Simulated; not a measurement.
Energy difference R1 → P1 + P2, each structure at its B3LYP-D3(BJ)/def2-TZVP stationary point, reached from a drawn start (curvature not checked).
R1, Cl3Cr (SMILES [Cl][Cr]([Cl])[Cl]) (charge 0, multiplicity 4, Z-matrix in Å and degrees):
```
Cr
Cl 1 2.1351
Cl 1 2.1352 2 119.21
Cl 1 2.1352 2 119.20 3 -162.25
```
P1, Cl2Cr (SMILES [Cl][Cr][Cl]) (charge 0, multiplicity 5):
```xyz
3

Cr     0.0017     0.0180    -0.4613
Cl     2.0689    -0.0125     0.2380
Cl    -2.0705    -0.0055     0.2232
```
P2: Cl atom, charge 0, multiplicity 2.

| level | reaction energy (eV) | cost |
|---|---|---|
| HF/def2-SVP | -0.106 | - |
| HF/def2-TZVPP | 0.433 | - |
| HF/def2-QZVPP | 0.480 | - |
| BLYP/def2-TZVPP | 3.373 | ×1 |
| revPBE/def2-TZVPP | 3.312 | ×1 |
| B97M-V/def2-TZVPP | 3.174 | ×3 |
| B3LYP/def2-TZVPP | 2.924 | ×1 |
| PBE0/def2-TZVPP | 2.902 | ×0.8 |
| B2PLYP/def2-TZVPP | 2.905 | ×2 |
| MP2/def2-SVP | 1.947 | - |
| MP2/def2-QZVPP | 2.556 | ×5 |
| SCS-MP2/def2-SVP | 1.800 | - |
| CCSD/def2-SVP | 1.721 | - |
| CCSD(T)/def2-TZVPP | 2.581 | ×10 |

P less R. No zero-point or thermal terms; open shells are unrestricted; no spin–orbit coupling. The spin states of the d-block species are the ones drawn and need not be the lowest.

Cores are frozen in the correlated methods.

Codes used: unnamed code (Gaussian orbitals). No computed number here is a measurement.

Costs are rough ratios of core time to PBE/def2-TZVPP (about 60 s over the structures, on one shared machine); a dash marks a level with no comparable run of its own.

The program is a code for electronic structure.
